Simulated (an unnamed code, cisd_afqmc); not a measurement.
Species: SbI2, charge 1, singlet. SbI2+ (SMILES [I][Sb+][I]).
B3LYP-D3(BJ)/def2-TZVP minimum from the unnamed code:
```xyz
3

Sb     0.9423     0.4920     0.3032
I     -0.8152     1.2911    -1.5004
I     -0.0916    -1.7645     1.2086
```
Charge +1, spin multiplicity 1.

Total energies in def2-SVP, 18 correlated electrons, 27 frozen orbitals. Radicals and triplets start from unrestricted determinants; spin-orbit coupling is neglected. Correlated methods leave the cores frozen (noble-gas shells, and filled d and f shells in the p block). Past Kr the def2 sets carry scalar-relativistic core potentials. The Monte Carlo rows (phaseless AFQMC, CISD trial, step 0.005/hartree) carry one-sigma bars that omit the constraint's bias. Outlying blocks are dropped, and bars are widened where a walk drifts. Over all cases where full CI ran beside it in this data, AFQMC minus full CI had a median of +0.1 mEh and passed +0.4 mEh in a tenth of the cases. Spin-orbit terms, left out, reach several kcal/mol for Br and I, and more for heavier atoms. The T1 diagnostic of I2Sb+ ([I][Sb+][I], singlet) reaches 0.029 in the sets run. The spin of I2Sb+ ([I][Sb+][I], singlet) was assumed, and the state is the lowest solution found for it.

The bar of a AFQMC/CISD walk is widened from 0.40 mEh to the value in the table, since its error had not levelled off in the blocking analysis, or few joins of blocks were possible.

| method | program | energy (Eh) | minus CCSDT(Q) (mEh) |
|---|---|---|---|
| HF | unnamed code | -832.35111 | 314.90 |
| MP2 | unnamed code | -832.62489 | 41.12 |
| CCSD | unnamed code | -832.65027 | 15.73 |
| CCSD(T) | unnamed code | -832.66322 | 2.78 |
| CCSDT(Q) | unnamed code | -832.66600 | 0.00 |
| AFQMC/CISD | cisd_afqmc | -832.6657 ± 0.0006 | 0.3 ± 0.6 |

Rough core times of the unnamed code's runs on a shared machine: CCSD(T) under 20 s, CCSDT(Q) 90 s.
